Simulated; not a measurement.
Neutral polonium, 84 electrons, occupied as [Hg] 6p4 (the NIST ground configuration).

Method: scalar-relativistic Kohn-Sham, PBE, spin-polarised, spherical densities, finite nucleus; open shells are filled with parallel spins first (spin-orbit coupling, left out, can overturn this in heavy ions); Fermi nuclear charge, rms radius 5.5628 fm; computed with a radial shooting solver on a logarithmic mesh with Libxc functionals.

Energy parts (hartree):
part                       energy
total                 -22185.4639
kinetic                25234.3246
electron-nucleus      -55505.5452
Hartree                 8488.4825
exchange-correlation    -402.7257

Orbitals (lengths in bohr, moments of r in powers of bohr; r(max) is where P^2 peaks; r(90%) holds 90 % of the orbital's charge):
| orbital | occ. | eigenvalue (hartree) | r(max) | r(90%) | <r^2> | <r^4> |
|---|---|---|---|---|---|---|
| 1s up | 1 | -3425.422 | 0.009481 | 0.0285 | 0.0003356 | 3.136e-07 |
| 1s down | 1 | -3425.421 | 0.009481 | 0.0285 | 0.0003356 | 3.136e-07 |
| 2s up | 1 | -618.2859 | 0.05526 | 0.102 | 0.005075 | 0.00004479 |
| 2s down | 1 | -618.2855 | 0.05526 | 0.102 | 0.005075 | 0.00004479 |
| 2p up | 3 | -527.6294 | 0.04622 | 0.0974 | 0.004359 | 0.00003776 |
| 2p down | 3 | -527.6287 | 0.04622 | 0.0974 | 0.004359 | 0.00003776 |
| 3s up | 1 | -150.0616 | 0.1559 | 0.248 | 0.03258 | 0.001599 |
| 3s down | 1 | -150.0609 | 0.1559 | 0.248 | 0.03258 | 0.001599 |
| 3p up | 3 | -124.2372 | 0.1565 | 0.256 | 0.03395 | 0.001805 |
| 3p down | 3 | -124.2365 | 0.1565 | 0.256 | 0.03395 | 0.001805 |
| 3d up | 5 | -98.64085 | 0.1275 | 0.240 | 0.02815 | 0.001386 |
| 3d down | 5 | -98.64021 | 0.1275 | 0.240 | 0.02815 | 0.001386 |
| 4s up | 1 | -34.89574 | 0.3496 | 0.530 | 0.1545 | 0.03433 |
| 4s down | 1 | -34.89470 | 0.3496 | 0.530 | 0.1545 | 0.03433 |
| 4p up | 3 | -26.43195 | 0.3697 | 0.572 | 0.1775 | 0.04633 |
| 4p down | 3 | -26.43083 | 0.3697 | 0.572 | 0.1775 | 0.04632 |
| 4d up | 5 | -16.86353 | 0.3748 | 0.616 | 0.1979 | 0.06127 |
| 4d down | 5 | -16.86227 | 0.3748 | 0.616 | 0.1979 | 0.06126 |
| 4f up | 7 | -6.36038 | 0.3346 | 0.677 | 0.2190 | 0.09147 |
| 4f down | 7 | -6.35895 | 0.3346 | 0.677 | 0.2190 | 0.09143 |
| 5s up | 1 | -6.30964 | 0.7532 | 1.15 | 0.7335 | 0.7684 |
| 5s down | 1 | -6.30660 | 0.7532 | 1.15 | 0.7335 | 0.7680 |
| 5p up | 3 | -3.90076 | 0.8394 | 1.32 | 0.9550 | 1.342 |
| 5p down | 3 | -3.89783 | 0.8396 | 1.32 | 0.9540 | 1.337 |
| 5d up | 5 | -1.22174 | 0.9976 | 1.76 | 1.600 | 4.256 |
| 5d down | 5 | -1.21412 | 0.9970 | 1.75 | 1.581 | 4.122 |
| 6s up | 1 | -0.63600 | 1.796 | 3.00 | 4.807 | 35.35 |
| 6s down | 1 | -0.59767 | 1.779 | 2.99 | 4.745 | 34.75 |
| 6p up | 3 | -0.22449 | 2.307 | 4.20 | 9.015 | 136.5 |
| 6p down | 1 | -0.18083 | 2.296 | 4.34 | 9.477 | 157.5 |

The highest occupied level is 6p down at -4.921 eV. The density falls to 0.001 e/bohr^3 at r = 4.72 bohr. The spin density at the nucleus is -12.49 e/bohr^3 (1s -0.69, 2s 0.24, 3s 0.24, 4s 0.11, 5s 0.70, 6s -13.09). Spin moment in Bohr magnetons: 2.

Timing: the run behind this needed 0.46 s (wall time) on one thread (processor not recorded).
